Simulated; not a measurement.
The numbers below are computed, except where a source is named.
The radon ion Rn4+, configuration [Xe] 4f14 5d9 6s2 6p2 7s1 (not the ground configuration).

Level of theory: Dirac Kohn-Sham, PBEsol, spin-unpolarised, spherical densities, finite nucleus; open shells fill j = l - 1/2 first; Fermi nuclear charge, rms radius 5.6915 fm (a radial shooting solver on a logarithmic mesh with Libxc functionals).

Energy parts (hartree):
part                       energy
total                 -23600.0094
kinetic                27955.2300
electron-nucleus      -59967.6795
Hartree                 8828.5259
exchange-correlation    -416.0858

Orbitals (lengths in bohr, moments of r in powers of bohr; <r^-3> diverges for s and p1/2; r(max) is where P^2 peaks; r(90%) holds 90 % of the orbital's charge):
orbital  occ.  eigenvalue (hartree)    r(max)  r(90%)   <1/r>  <r^-3>
1s1/2       2             -3615.327  0.009129  0.0277   109.1       -
2s1/2       2             -659.4410   0.05367  0.0985   27.23       -
2p1/2       2             -634.9622   0.03890  0.0857   27.20       -
2p3/2       4             -533.9388   0.04708  0.0982   21.08   27690
3s1/2       2             -163.2230    0.1511   0.240   9.964       -
3p1/2       2             -152.0262    0.1404   0.231   9.880       -
3p3/2       4             -129.1788    0.1568   0.255   8.272    6671
3d3/2       4             -110.8485    0.1212   0.229   8.175    1178
3d5/2       6             -106.0626    0.1257   0.236   7.829   940.4
4s1/2       2             -40.41932    0.3381   0.511   4.253       -
4p1/2       2             -35.46917    0.3347   0.517   4.146       -
4p3/2       4             -29.72087    0.3675   0.567   3.589    1690
4d3/2       4             -21.67120    0.3569   0.583   3.401   274.8
4d5/2       6             -20.59965    0.3667   0.599   3.280   213.9
4f5/2       6             -10.08719    0.3184   0.634   2.977   49.73
4f7/2       8              -9.82795    0.3227   0.643   2.931   46.91
5s1/2       2              -9.34302    0.7198    1.09   1.829       -
5p1/2       2              -7.53700    0.7473    1.15   1.715       -
5p3/2       4              -6.31526    0.8203    1.27   1.514   356.8
5d3/2       4              -3.69561    0.9134    1.51   1.277   44.77
5d5/2       5              -3.52414    0.9392    1.56   1.234   34.39
6s1/2       2              -2.47012     1.575    2.40  0.7743       -
6p1/2       2              -1.96028     1.728    2.68  0.6911       -
6p3/2       0              -1.74313     1.899    2.94  0.6223   63.83
6d3/2       0              -1.10283     2.431    3.86  0.4748   6.500
6d5/2       0              -1.07777     2.495    3.94  0.4635   5.090
7s1/2       1              -1.02321     3.329    4.76  0.3766       -
7p1/2       0              -0.85972     3.706    5.30  0.3401       -
7p3/2       0              -0.79781     3.974    5.65  0.3186   18.99

The highest occupied level is 7s1/2 at -27.843 eV. The configuration is held as typed, so some empty levels lie below it. The density falls to 0.001 e/bohr^3 at r = 4.39 bohr. Summed over all electrons, <r^2> = 51.43 bohr^2, which gives a Langevin (diamagnetic) susceptibility term of -40.7 x 10^-6 cm^3/mol.

Timing: the calculation behind this needed 0.17 s (wall time) on one thread (processor not recorded).
